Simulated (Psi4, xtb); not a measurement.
Torsional profile of SMILES Cl[SiH2][SiH2]C#C. Scanned: dihedral C2–Si3–Si4–Cl5; all other coordinates were relaxed at GFN2-xTB. GFN2-xTB can order the conformers of Si and Ge chains otherwise than DFT does. Points at φ and −φ are mirror images. Heavy atoms are numbered in the order of the SMILES C#C[SiH2][SiH2]Cl, hydrogens after them in the order of the atoms that carry them; the mirror image has the same energies with the sign of each dihedral reversed.

Levels of theory: MP2/cc-pVTZ = DF-MP2 (frozen core)/cc-pVTZ // GFN2-xTB (Psi4); PBE-D3(BJ)/def2-TZVP // GFN2-xTB (Psi4); GFN1-xTB // GFN2-xTB (xtb).

Energies in kJ/mol, each method relative to its own lowest point.

```
φ / °  MP2/cc-pVTZ  PBE-D3(BJ)/def2-TZVP  GFN1-xTB
-----  -----------  --------------------  --------
-165          0.73                  0.69      0.47
-150          2.60                  2.43      1.30
-135          4.46                  4.17      2.15
-120          5.27                  5.00      2.53
-105          4.58                  4.46      2.22
-90           2.88                  3.02      1.39
-75           1.20                  1.56      0.52
-60           0.56                  1.01      0.00
-45           1.31                  1.73      0.07
-30           3.09                  3.37      0.55
-15           4.86                  4.99      1.10
0             5.64                  5.70      1.34
15            4.86                  4.99      1.10
30            3.09                  3.37      0.55
45            1.31                  1.73      0.07
60            0.56                  1.01      0.00
75            1.20                  1.56      0.52
90            2.88                  3.02      1.39
105           4.58                  4.46      2.22
120           5.27                  5.00      2.53
135           4.46                  4.17      2.15
150           2.60                  2.43      1.30
165           0.73                  0.69      0.47
180           0.00                  0.00      0.13
```
